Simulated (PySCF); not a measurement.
Ga(H)(OH)2(SH2) (GaH5O2S), SMILES S.[OH][GaH][OH] (of its parts, which are bonded in the computed structure), neutral, multiplicity 1.

The structure is a stationary point at B3LYP-D3(BJ)/def2-SVP. The structure was generated by enumeration; whether it is a known compound was not checked. One conformer was computed; it need not be the lowest.

These are PySCF 2.14.0 with TDDFT-ωB97X/def2-SVPD values and carry that method's errors.

Vertical excitations. Gas-phase values at a fixed geometry.

| state | energy (eV) | λ (nm) | f | main pairs |
|---|---|---|---|---|
| S1 | 6.65 | 186 | 0.003 | HOMO→LUMO+2 30 %, HOMO→LUMO+4 24 %, HOMO→LUMO+1 23 % |
| S2 | 7.20 | 172 | 0.104 | HOMO→LUMO 67 % |
| S3 | 7.28 | 170 | 0.012 | HOMO−1→LUMO 55 %, HOMO−1→LUMO+3 12 % |
| S4 | 7.58 | 164 | 0.106 | HOMO→LUMO+1 44 %, HOMO→LUMO+2 13 %, HOMO−4→LUMO 9 % |
| S5 | 7.75 | 160 | 0.247 | HOMO→LUMO+3 36 %, HOMO→LUMO+5 16 %, HOMO−4→LUMO 6 % |
| S6 | 7.89 | 157 | 0.085 | HOMO−2→LUMO 29 %, HOMO−1→LUMO+1 13 %, HOMO→LUMO+2 9 %, HOMO−2→LUMO+4 6 % |
| S7 | 8.15 | 152 | 0.024 | HOMO−1→LUMO+1 23 %, HOMO−2→LUMO+1 19 %, HOMO−2→LUMO 10 %, HOMO−3→LUMO 7 % |
| S8 | 8.25 | 150 | 0.033 | HOMO−2→LUMO+1 22 %, HOMO−2→LUMO+2 17 %, HOMO−1→LUMO+1 8 %, HOMO−2→LUMO+4 7 % |
| S9 | 8.29 | 150 | 0.097 | HOMO−3→LUMO 29 %, HOMO−1→LUMO+4 9 %, HOMO−3→LUMO+3 7 %, HOMO−1→LUMO+1 6 % |
| S10 | 8.44 | 147 | 0.005 | HOMO−1→LUMO+2 18 %, HOMO→LUMO+4 15 %, HOMO→LUMO+2 8 %, HOMO→LUMO+1 7 % |
| T1 | 6.27 | 198 | 0 | HOMO→LUMO+2 27 %, HOMO→LUMO+4 25 %, HOMO→LUMO+1 22 % |
| T2 | 6.72 | 185 | 0 | HOMO→LUMO 32 %, HOMO→LUMO+5 18 %, HOMO→LUMO+4 11 %, HOMO→LUMO+2 8 % |
| T3 | 6.87 | 180 | 0 | HOMO→LUMO 28 %, HOMO→LUMO+1 18 %, HOMO→LUMO+3 16 %, HOMO→LUMO+2 10 % |
| T4 | 6.98 | 178 | 0 | HOMO−1→LUMO 48 %, HOMO−1→LUMO+3 17 % |
Triplets are in the Tamm–Dancoff approximation, which puts them higher than full response would, so one can lie above its singlet here.
